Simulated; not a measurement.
Values are calculated unless marked as measured or tabulated.
Problem. Numerical settings for the nobelium ion No3+, [Rn] 5f13. Code: a radial shooting solver on a logarithmic mesh with Libxc functionals. Model: scalar-relativistic Kohn-Sham, r2SCAN, spin-unpolarised, spherical densities, finite nucleus; meta-GGA in the generalised Kohn-Sham scheme; Fermi nuclear charge, rms radius 5.9 fm (estimated from 0.836 A^(1/3) + 0.57 fm). The defaults (mesh step 0.008 in ln r, mesh end at 40 bohr or more with all orbitals vanishing there, Anderson mixing 0.5 over 9 steps, residual threshold near 1e-9 with the energy settled to 1e-9 hartree or 1e-11 of itself, here a cap of 72 iterations) give E = -36544.331 hartree and 5f at -36.820 eV in 13 iterations. Run on one thread of a shared host, so times are rough (Intel(R) Xeon(R) 6975P-C): 0.13 s of CPU time, 0.13 s wall, 13 iterations on 2259 mesh points. One setting is changed at a time: mesh step in ln r 0.005; mesh step in ln r 0.12; mesh step in ln r 0.003; mesh end (bohr) 2; mesh end (bohr) 5; residual threshold 0.001; residual threshold 0.01; mixing 0.05; linear mixing, mixing 0.05; linear mixing, mixing 0.2; mixing history 2; iteration cap 3. Which runs fail to converge, and which converge to a wrong energy?

Solution. Not converged within the cap: mesh step in ln r 0.12; linear mixing, mixing 0.05; iteration cap 3. Settings that end as converged yet miss the energy by more than 1 mhartree: mesh end (bohr) 2 (+8.17 hartree).
